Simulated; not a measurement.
`C=CCOC(C)=O` + `[OH][InH2]` → `C=C[O][InH2]` + `COC(C)=O`  (substitution at a C–C bond)

Gas-phase electronic energies from the program, PBE0-D4/def2-TZVP geometries. CBS: MP2 limit from def2 TZ/QZ plus the TZ coupled-cluster correction, frozen cores. DFT in def2-TZVPP. Elements past krypton have def2 core potentials. For In outer-core shells are correlated without core-valence functions, which leaves a few kJ/mol of doubt a bond. Each species was taken in one conformer, which may not be the lowest.

```
             level  ΔE (kJ/mol)
           PBE0-D4         17.8
           ωB97M-V         21.6
     HF/def2-TZVPP         15.1
   CCSD/def2-TZVPP         24.8
CCSD(T)/def2-TZVPP         24.7
    MP2/def2-QZVPP         28.7
SCS-MP2/def2-QZVPP         27.0
      HF/CBS(def2)         14.9
```

**Question.** What does CCSD(T)/CBS give? (Estimate.)

**Answer.** The program gave: +26.8 kJ/mol. The listed levels differ from it by -9.0, -5.2, -11.7, -2.0, -2.1, 1.9, 0.2, -11.9 kJ/mol.

Largest T1 diagnostic among the species: 0.017.

In def2-TZVPP, CCSD(T) changes the Hartree–Fock value by +9.6 kJ/mol (the triples alone add −0.1 kJ/mol) and MP2 changes it by +12.4 kJ/mol.

CCSD(T)/CBS has its own doubt, a few kJ/mol and more with outer-core shells, so smaller differences from it don't rank the levels.

Wall times of runs on species here: PBE0-D4/def2-TZVP vibrational analysis (3 runs), 24 s to 2.2 min each. They ran on 2 to 4 threads of AMD EPYC 7R13 or Arm Neoverse V1, plus one NVIDIA H100 GPU for one of the runs. Shared hosts and GPUs; development build.
